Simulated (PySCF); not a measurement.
**Substituent chemical shifts**

Parent skeleton `[CH:1]#[C:2][C:3]1([SiH3:4])[CH2:5][CH:6]1[F:7]`; one hydrogen on atom 1 is replaced by X. Hydrogens on one atom are averaged.

- σ from GIAO-PBE0/pcSseg-1
- geometry: GFN2-xTB
- code: PySCF 2.14
- relativity neglected, no solvent model, fast rotation and ring inversion assumed for equivalent nuclei, one computed conformer

Shifts are taken against calculated references (same method and geometry level): TMS for $^{13}$C (σ = 186.93 ppm) and $^{29}$Si (σ = 349.16 ppm) and $^{1}$H (σ = 31.72 ppm); CFCl3 for $^{19}$F (σ = 170.95 ppm).

Parent (X = H): C1 72.5, C2 87.3, C3 2.4, Si4 -57.2, C5 21.0, C6 78.1, F7 -233.9, H(Si4) 3.93, H(C5) 1.06 ppm. Effects are Δδ = δ(X) − δ(H), positive for deshielding.

Problem. Give Δδ (ppm) for X = vinyl, allyl, CH=NMe, CH3.

Solution. 
| X | SMILES | C1 | C2 | C3 | Si4 | C5 | C6 | F7 | H(Si4) | H(C5) |
| --- | --- | --- | --- | --- | --- | --- | --- | --- | --- | --- |
| vinyl | C=CC#C[C@@]1([SiH3])C[C@H]1F | +12.0 | +13.1 | +1.7 | -1.0 | +1.1 | +0.6 | +0.5 | +0.02 | +0.05 |
| allyl | C=CCC#C[C@@]1([SiH3])C[C@H]1F | +8.2 | +3.3 | +0.8 | -1.0 | -0.2 | -0.1 | -0.3 | +0.05 | -0.06 |
| CH=NMe | C/N=C\C#C[C@@]1([SiH3])C[C@H]1F | +3.3 | +19.1 | +1.5 | -1.1 | +1.5 | +1.0 | +2.6 | +0.06 | +0.15 |
| CH3 | CC#C[C@@]1([SiH3])C[C@H]1F | +8.1 | -3.4 | +0.6 | -1.3 | -0.1 | +0.0 | -1.1 | -0.05 | -0.11 |

Problem. Which position responds most, and to which substituents?

Solution. C2: from -3.4 ppm with CH3 to +19.1 ppm with CH=NMe.

Unscaled 19F shifts against computed CFCl3 carry errors that often reach 10 to 50 ppm.

Time and hardware: 5 timed runs behind this (PBE0/pcSseg-1 NMR shielding; inputs of 14 to 21 atoms) needed 48 s to 1.9 min of wall time each (median 70 s), on one thread of Arm Neoverse N1. The hosts were shared, so the times are rough.
